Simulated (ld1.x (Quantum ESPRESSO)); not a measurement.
Ni: TM pseudisation with revPBE, scalar-relativistic reference atom.

ld1.x (Quantum ESPRESSO) 7.5 input, shortened:

```
&input
   title='Ni', zed=28., rel=1, dft='REVPBE', iswitch=3,
   config='[Ar] 3d8 4s0 4p0'
 /
 &inputp
   pseudotype=2, tm=.true., lloc=0,
   nlcc=.true., rcore=0.75
 /
3
3P  2  1   6.00   0.00  0.80  0.80  0.0
3D  3  2   8.00   0.00  1.50  1.50  0.0
4S  1  0   0.00   0.00  2.20  2.20  0.0
 &test
   configts(1)='3p6 3d8 4s0 4p0'
 /
```

All-electron outer shells of the reference configuration (revPBE, scalar-relativistic, ld1.x):

```csv
shell,level (eV),outermost node (bohr),outermost maximum (bohr)
2p,-863.93,–,0.16
3s,-130.73,0.30,0.64
3p,-91.03,0.27,0.65
3d,-28.24,–,0.63
4s,-21.50,0.91,2.02
4p,-14.97,0.99,2.47
```

Results:

- Cutoffs needed: 180 Ry and 300 Ry (the cutoffs (Ry, on a coarse ladder) from which the occupation-weighted sum of valence levels, in a spherical-Bessel basis at the reference potential, stays within 10 and 1 mRy of its value at 400 Ry)
- Ghost test: no extra level below or beside the all-electron valence levels (p, d, s tested) (spherical-Bessel basis up to 400 Ry, 20 bohr box)
- Largest excitation error: -1266 meV (all-electron minus pseudo) for 3p6 3d7 4s2 4p1, out of 7 test configurations

Generation and tests took about 2.3 s on one core of a shared server CPU.
